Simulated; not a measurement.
Trial structure: HfF3 (intended: SMILES [F][Hf]([F])[F]), positions of Hf1 and F2 exchanged.

```xyz
4

Hf     1.7540    -0.2880    -0.1640
F      0.0278     0.2096     0.0753
F     -0.8417    -0.4956     1.5010
F     -0.9400     0.5739    -1.4124
```
Charge 0, spin multiplicity 2.

Task: Describe the outcome of relaxing it with PBE0/def2-TZVP with def2 ECPs, unrestricted.

Result: After 15 energy evaluations the energy has fallen by 313.8 kcal/mol and the intended bonds are there. Against the start: Newly counted as bonds: Hf1–F3 (3.09 → 1.90 Å), Hf1–F4 (3.09 → 1.90 Å). The end point (D3h): minimum.

Final geometry:
Distances (Å): Hf1–F2 1.901, Hf1–F3 1.901, Hf1–F4 1.901; angles (°): F2–Hf1–F3 120.0, F2–Hf1–F4 120.0, F3–Hf1–F4 120.0.

At the end point <S²> = 0.75. Spin–orbit coupling is left out, which matters for heavy atoms. The multiplicity was held at 2; other spin states were not compared, and one may lie lower. Bonds are judged by distance (1.2 times the sum of covalent radii, 1.32 for bridging hydrogen, 1.5 where pieces are held stiffly; atoms across a flat four-ring of two O, N, S or halogen bridges, and doubly bridged s-block atoms, are not joined).
